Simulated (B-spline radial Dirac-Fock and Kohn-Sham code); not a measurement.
**M5 emission of Fm⁺**

System: the Fm⁺ ion in the configuration [Rn] 5f12 7s1.

The run's input, task.json:

```json
{"items": [{
  "Z": 100,
  "q": 1,
  "cfg": [[1, 0, 2], [2, 0, 2], [2, 1, 6], [3, 0, 2], [3, 1, 6], [3, 2, 10], [4, 0, 2], [4, 1, 6], [4, 2, 10], [4, 3, 14], [5, 0, 2], [5, 1, 6], [5, 2, 10], [5, 3, 12], [6, 0, 2], [6, 1, 6], [7, 0, 1]],
  "A": 257,
  "rrms": 5.8852,
  "do": ["binding", "quiet", "decay"],
  "holes": ["K", "L1", "L2", "L3", "M1", "M2", "M3", "M4", "M5", "N1", "N2", "N3", "N4", "N5", "N6", "N7"]
}]}
```

Launch: `python xray_run.py task.json out`

Level of theory: independent-particle radiative and Coulomb Auger rates from relativistic LDA hole-state orbitals, with Dirac-Fock energies; an atomic code on a B-spline grid.

```tsv
line	multipole	energy (eV)	width (meV)	share (%)
M5-N3	E1	3110.0	7.28	2.49
M5-N6	E1	–	12.6	4.30
M5-N7	E1	–	246	84.4
M5-O3	E1	4216.0	1.80	0.615
M5-P3	E1	4472.4	0.261	0.0894
M5-O6	E1	4489.1	1.17	0.400
M5-O7	E1	4491.2	22.5	7.71
```

The listed lines hold 100.0 % of the radiative rate. A dash stands for an energy that rests on an unreliable hole state. The radiative width is 0.292 eV in the length form and 0.293 eV in the velocity form; the two differ because the transition energies are not eigenvalue differences of the potential that gave the orbitals.

Values without a named source are computed, but for edge energies of neutral atoms, which are taken from tables.
